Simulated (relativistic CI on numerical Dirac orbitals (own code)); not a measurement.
## Line list: Forbidden lines, Sg79+

Computed by Dirac-Coulomb-Breit CI, separate exchange-only KLI orbitals for each configuration, model QED (radiative potential, 1s self-energy scaled to tabulated hydrogen-like ionisation energies), unscaled Slater integrals (own radial code, finite nucleus).

Configurations in the expansion (outside the closed core [Ne]): 3s2 3p6 3d9, 3s2 3p5 3d10, 3s 3p6 3d10, 3s2 3p6 3d8 4s, 3s2 3p6 3d8 4p, 3s2 3p6 3d8 4d, 3s2 3p4 3d10 4s, 3s2 3p5 3d9 4s, 3s2 3p6 3d8 4f, 3s2 3p4 3d10 4p, 3s2 3p6 3d7 4s2, 3s2 3p5 3d9 4p, 3s2 3p4 3d10 4d, 3s2 3p6 3d7 4s 4p, 3s 3p5 3d10 4s, 3s2 3p5 3d9 4d, 3s2 3p6 3d7 4s 4d, 3s2 3p6 3d8 5s, 3s2 3p6 3d7 4p2, 3s2 3p5 3d8 4s2, 3s2 3p5 3d9 4f, 3s 3p5 3d10 4p, 3s2 3p6 3d8 5p, 3s 3p6 3d9 4s, 3s2 3p6 3d7 4p 4d, 3s2 3p6 3d8 5d, 3s2 3p5 3d8 4s 4p, 3s 3p5 3d10 4d, 3s2 3p6 3d8 5f, 3s2 3p6 3d8 5g, 3s2 3p6 3d7 4d2, 3p6 3d10 4s, 3s 3p6 3d9 4p, 3s2 3p5 3d8 4s 4d, 3s2 3p5 3d8 4p2, 3s2 3p4 3d9 4s2. Levels of other configurations are missing.

```csv
λ vac (Å),Lower,Upper,Type,A (s⁻¹),gf,Branching (%)
1.9687,3s2 3p6 3d9 2D_5/2 [1],3s2 3p5 3d9 4f 2F_7/2 [365],E2,8.19e+11,3.81e-03,8.7
1.9700,3s2 3p6 3d9 2D_5/2 [1],3s2 3p5 3d9 4f 2G_9/2 [364],E2,1.52e+12,8.82e-03,14.9
1.9736,3s2 3p6 3d9 2D_5/2 [1],3s2 3p5 3d9 4f 2F_7/2 [361],E2,5.64e+12,2.64e-02,35.0
1.9743,3s2 3p6 3d9 2D_5/2 [1],3s2 3p5 3d9 4f 2G_9/2 [360],E2,4.21e+12,2.46e-02,27.9
1.9783,3s2 3p6 3d9 2D_5/2 [1],3s2 3p5 3d9 4f 2P_3/2 [358],E2,5.40e+12,1.27e-02,2.5
1.9786,3s2 3p6 3d9 2D_5/2 [1],3s2 3p5 3d9 4f 2D_5/2 [356],E2,5.47e+12,1.92e-02,2.2
1.9805,3s2 3p6 3d9 2D_5/2 [1],3s2 3p5 3d9 4f 2P_1/2 [355],E2,6.39e+12,7.51e-03,2.3
1.9840,3s2 3p6 3d9 2D_5/2 [1],3s2 3p5 3d9 4f 2F_7/2 [352],E2,4.02e+11,1.90e-03,5.0
1.9844,3s2 3p6 3d9 2D_5/2 [1],3s2 3p5 3d9 4f 2G_9/2 [350],E2,2.29e+12,1.35e-02,27.1
1.9856,3s2 3p6 3d9 2D_5/2 [1],3s2 3p5 3d9 4f 2D_3/2 [349],E2,2.54e+12,6.00e-03,4.8
1.9866,3s2 3p6 3d9 2D_5/2 [1],3s2 3p5 3d9 4f 2D_3/2 [347],E2,7.26e+11,1.72e-03,2.7
1.9875,3s2 3p6 3d9 2D_5/2 [1],3s2 3p5 3d9 4f 2G_9/2 [346],E2,5.01e+11,2.97e-03,14.5
1.9882,3s2 3p6 3d9 2D_5/2 [1],3s2 3p5 3d9 4f 2F_7/2 [345],E2,1.71e+12,8.09e-03,30.3
1.9883,3s2 3p6 3d9 2D_5/2 [1],3s2 3p5 3d9 4f 2D_5/2 [344],E2,1.78e+12,6.32e-03,11.5
2.0033,3s2 3p6 3d9 2D_5/2 [1],3s2 3p5 3d9 4f 4G_9/2 [321],E2,2.22e+11,1.33e-03,5.5
2.2153,3s2 3p5 3d10 2P°_3/2 [3],3s2 3p4 3d10 4p 2P°_3/2 [400],E2,8.65e+11,2.55e-03,2.7
2.4927,3s2 3p6 3d9 2D_5/2 [1],3s2 3p6 3d8 4d 4F_9/2 [88],E2,3.50e+11,3.26e-03,19.7
2.5688,3s2 3p6 3d9 2D_5/2 [1],3s2 3p5 3d9 4p 4D_7/2 [60],E2,3.53e+11,2.79e-03,3.7
2.5732,3s2 3p6 3d9 2D_5/2 [1],3s2 3p5 3d9 4p 2F_5/2 [59],E2,5.21e+11,3.10e-03,18.5
2.5782,3s2 3p6 3d9 2D_5/2 [1],3s2 3p5 3d9 4p 2G_9/2 [57],E2,5.03e+11,5.02e-03,30.5
```

Terms are leading LS components. Brackets give the number of a level in order of energy, since labels repeat. The list gives strong lines, with weight on those to low levels, among the lowest 400 of 5304 levels, so that lines to higher ones, which can be the strongest, are missing. Levels whose partners in the same complex of configurations lie outside the list can be far off, and so can their lines. Rates are taken at the computed energies, electric ones in the length gauge.

At this charge energies of transitions that change n are usually good to better than 1 %, and those within a shell (Δn = 0) to a few per cent.

LS names give the leading component of a level, which can be under half, so a name can repeat, a term be missing and a line seem to break the LS rules.

Run time: the calculation behind this took 8.2 s (wall time) on one thread (processor not recorded).
